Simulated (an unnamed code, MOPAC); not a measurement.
Si29H32(OH)4 nanodot, groups spread as far apart as possible, neutral singlet in the gas phase. 

Cartesian coordinates (Å):
```xyz
69

Si     0.0029    -0.0070     0.0004
Si    -1.3526    -1.3721     1.3454
Si    -1.3768     1.3366    -1.3419
Si     1.3448    -1.3588    -1.3732
Si     1.3424     1.3510     1.3709
Si    -2.7153    -2.7749     0.0139
Si    -2.7258    -0.0275    -2.7119
Si    -2.7246    -0.0080     2.6957
Si    -2.7809     2.7009    -0.0153
Si    -0.0140    -2.7416    -2.7150
Si     0.0043    -2.7168     2.7271
Si    -0.0238     2.7124    -2.6980
Si    -0.0314     2.7179     2.7125
Si     2.7278    -2.7034    -0.0267
Si     2.6865     0.0041    -2.7511
Si     2.7076     0.0062     2.7429
Si     2.7170     2.7072     0.0284
Si    -4.0747    -1.4968    -1.4454
Si    -4.1187     1.4549     1.4692
Si    -1.4610    -4.1210    -1.4565
Si    -1.4869    -1.4996    -4.0760
Si    -1.4904     1.4570     4.0723
Si    -1.5017     4.0615     1.4416
Si     1.4793    -4.0602     1.4616
Si     1.4630    -1.4696     4.0980
Si     1.4194     1.4744    -4.0931
Si     1.4622     4.0649    -1.4530
Si     4.0668    -1.4421     1.4659
Si     4.0479     1.4568    -1.4810
H     -3.6043     0.8543    -3.5690
H     -3.5932    -0.9007     3.5572
H      0.8765    -3.6030    -3.5784
H     -0.8783    -3.5968     3.5814
H     -0.9168     3.5987    -3.5414
H      0.8416     3.5968     3.5767
H      3.5521    -0.8703    -3.6267
H      3.5728     0.8970     3.6018
H     -4.7321    -2.4503    -2.4163
H     -5.1710    -0.7687    -0.7146
H     -5.2447     0.7365     0.7789
H     -4.7221     2.4198     2.4630
H     -2.4268    -4.7538    -2.4308
H     -0.7273    -5.2232    -0.7449
H     -2.4675    -2.4719    -4.6893
H     -0.7768    -0.7926    -5.1972
H     -2.4723     2.4157     4.7043
H     -0.7698     0.7358     5.1772
H     -2.4528     4.7242     2.4114
H     -0.7708     5.1544     0.7081
H      0.7698    -5.1880     0.7634
H      2.4591    -4.6792     2.4344
H      0.7470    -0.7600     5.2136
H      2.4384    -2.4428     4.7181
H      0.6802     0.7636    -5.1924
H      2.3782     2.4521    -4.7315
H      0.7619     5.2026    -0.7605
H      2.4295     4.6739    -2.4445
H      4.7036    -2.4194     2.4299
H      5.1840    -0.7121     0.7712
H      5.1727     0.7281    -0.7975
H      4.6739     2.4412    -2.4450
O     -3.6079    -3.8204     1.0164
H     -4.1768    -3.3559     1.6581
O      3.6399     3.6026     1.1437
H      4.2996     4.1924     0.7349
O     -3.8308     3.5879    -1.0177
H     -3.3693     4.1378    -1.6780
O      3.6468    -3.6026    -1.1427
H      4.2898    -4.2100    -0.7331
```
Charge 0, multiplicity 1.

All levels are single points at this geometry (PBE-D3(BJ)/def2-SVP); Pople sets use spherical d functions. Orbital energies aren't observables, and empty levels follow the basis.

PBE0-D3(BJ)/def2-SVP in the unnamed code gives dipole (D) = 2.13.

Problem. Estimate the dipole (D) from each of these levels: PBE-D3(BJ)/def2-SVP in the unnamed code; AM1 in MOPAC; PM3 in MOPAC; PM6 in MOPAC; PM7 in MOPAC.

Solution. 
```json
[
 {"level": "PBE-D3(BJ)/def2-SVP in the unnamed code", "dipole (D)": "1.97"},
 {"level": "AM1 in MOPAC", "dipole (D)": "1.52"},
 {"level": "PM3 in MOPAC", "dipole (D)": "1.45"},
 {"level": "PM6 in MOPAC", "dipole (D)": "2.20"},
 {"level": "PM7 in MOPAC", "dipole (D)": "2.35"}
]
```
